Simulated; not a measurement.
Results of a calculation; reference values are marked as such.
Db II, configuration [Rn] 5f14 6d2 7s1 6f1 (not the ground configuration). Code: a radial shooting solver on a logarithmic mesh with Libxc functionals. Model: scalar-relativistic Kohn-Sham, PW91, spin-polarised, spherical densities, point nucleus; open shells are filled with parallel spins first (spin-orbit coupling, left out, can overturn this in heavy ions).

Local quantities along the radius. ELF = 1/(1 + alpha^2) is the electron localisation function; alpha = (tau - tau_W)/tau_unif compares the Pauli kinetic energy density with that of the uniform gas (summed over spins). tau is taken from the large components.

```
   r/bohr * ELF (the largest magnitude, 1, reaches the edge; | marks zero)
0.0004769 |                                                      *
0.0006727 |                                                      *
0.0009488 |                                                      *
 0.001349 |                                                      *
 0.001903 |                                                      *
 0.002684 |                                                      *
 0.003787 |                                                      *
 0.005341 |                                                     *
 0.007595 |                                               *
  0.01071 |                              *
  0.01511 |                 *
  0.02132 |                          *
  0.03007 |                                        *
  0.04275 |                                  *
  0.06031 |                  *
  0.08507 |                                *
     0.12 |                                  *
   0.1706 |                 *
   0.2407 |                                     *
   0.3395 |                          *
   0.4789 |                      *
   0.6755 |                                 *
   0.9605 |                         *
    1.355 |                           *
    1.911 |                    *
    2.696 |                  *
    3.803 |     *
    5.407 |*
    7.627 |*
    10.76 |*
    15.18 *
    21.41 *
```

On this mesh the ELF has minima near r = 0.015, 0.060, 0.17, 0.40 bohr, which separate the shells, and maxima near 0.036 (0.74), 0.10 (0.70), 0.24 (0.69), 0.57 (0.63), 1.4 (0.51), 2.7 (0.34).

The run behind this took 0.63 s of wall time on one thread of Arm Neoverse N1. The host was shared with other jobs, which can slow a run.
